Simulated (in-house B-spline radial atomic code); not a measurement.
**Response and correlation of Lv⁸⁴⁺**

Closed shell [Ar] 3d10 4s2 (4p1/2)2. Computed with a B-spline radial code for spherical atoms: Dirac-Hartree-Fock, relativistic RPA (time-dependent Dirac-Hartree-Fock) for the response and second-order many-body perturbation theory for correlation, no-pair Dirac-Coulomb Hamiltonian, finite nucleus.

The shells are closed in jj coupling only; the real ground state mixes other jj configurations.

The configuration is carried over from the isoelectronic series.

```tsv
multipole (bohr³, bohr⁵, bohr⁷)	uncoupled	coupled RPA
dipole	0.0014583	?
quadrupole	5.6789e-05	5.8919e-05
octupole	2.064e-06	2.1354e-06
```

Q: What is the coupled dipole polarisability?

A: 0.0014263 atomic units, -2 % against the uncoupled value.

Q: Which subshells carry the dipole polarisability?

A: 4s1/2 45.9 %, 4p1/2 41.1 %, 3d5/2 7.1 %.

Q: What does the dipole shielding factor come to?

A: The dipole shielding factor is 0.276, against the exact N/Z = 32/116 = 0.276 of the non-relativistic theorem.

Dipole polarisability at imaginary frequency:

```json
{"u (Eh)": "0", "α(iu) (bohr³)": "0.001426"}
{"u (Eh)": "39.2", "α(iu) (bohr³)": "0.001024"}
{"u (Eh)": "118", "α(iu) (bohr³)": "0.0004096"}
{"u (Eh)": "235", "α(iu) (bohr³)": "0.0001926"}
{"u (Eh)": "392", "α(iu) (bohr³)": "9.887e-05"}
{"u (Eh)": "784", "α(iu) (bohr³)": "3.336e-05"}
{"u (Eh)": "1570", "α(iu) (bohr³)": "9.79e-06"}
{"u (Eh)": "3920", "α(iu) (bohr³)": "1.752e-06"}
```

Q: What dispersion coefficients follow for two such ions (the dispersion part alone)?

A: C6 = (3/π)∫α(iu)²du = 0.0001085 hartree·bohr⁶ and C8 = 2.262e-05 hartree·bohr⁸.

Lowest J = 1 odd-parity excitations:

```
energy (eV)  oscillator strength  leading channel  weight
     1433.4                 1.04     4s1/2 → p3/2   0.951
     1539.3                 2.59     4p1/2 → d3/2   0.956
     3354.3                0.119     4p1/2 → s1/2   0.999
     3681.8                0.272     4s1/2 → p1/2   0.999
     4186.4               0.0537     4p1/2 → d3/2   0.999
     4250.6              0.00832     4s1/2 → p3/2     1.0
     5115.8               0.0292     4p1/2 → s1/2     1.0
     5394.6               0.0742     4s1/2 → p1/2   0.998
```

Second-order correlation energy by the highest angular momentum of the excited pair (hartree): s -0.06545, p -0.3657, d -0.6149, f -0.7485, g -0.2251, h -0.09348, i -0.04171, k -0.0209.

Q: What is the second-order correlation energy at the partial-wave limit?

A: The listed waves sum to -2.1757 hartree; extrapolating the increments as (l + 1/2)⁻⁴ gives -2.2184 hartree, -1.89 eV per electron.

Time and hardware: the calculation behind this took 3.7 s (wall time) on one thread (processor not recorded).
